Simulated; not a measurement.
One group Y is varied and pulled off as a radical: adamantane-like cage (HSi)3(YSi)O6. All species are isolated molecules in the gas phase. Each species was relaxed from one start; no search for lower structures was made at this level. Strings in code marks are SMILES.

The LUMO from two functionals at the same geometries (B3LYP-D3(BJ)/def2-SVP), both: PBE-D3(BJ)/def2-SVP and CAM-B3LYP-D3(BJ)/def2-SVP.

| species | CAM-B3LYP-D3(BJ)/def2-SVP (eV) |
|---|---|
| Y = ethyl (adamantane-like cage (HSi)3(ethylSi)O6) | 2.13 |
| Y = n-butyl | 2.20 |
| Y = tert-butyl | 2.20 |
| Y = benzyl (adamantane-like cage (HSi)3(benzylSi)O6) | 0.91 |
| Y = cyclopentyl (adamantane-like cage (HSi)3(cyclopentylSi)O6) | 2.18 |
| Y = but-3-enyl (adamantane-like cage (HSi)3(but-3-enylSi)O6) | 1.55 |

Problem. What does PBE-D3(BJ)/def2-SVP give for each?

Solution. 
- Y = ethyl (adamantane-like cage (HSi)3(ethylSi)O6): 0.07
- Y = n-butyl: 0.10
- Y = tert-butyl: 0.10
- Y = benzyl (adamantane-like cage (HSi)3(benzylSi)O6): -1.15
- Y = cyclopentyl (adamantane-like cage (HSi)3(cyclopentylSi)O6): 0.11
- Y = but-3-enyl (adamantane-like cage (HSi)3(but-3-enylSi)O6): -0.75
Over these rows, drawn at random from the members with no instability flagged (it was tested for open shells, ions and some series alone), PBE minus CAM-B3LYP-D3(BJ): mean -2.12 eV, from -2.31 eV to -2.06 eV.
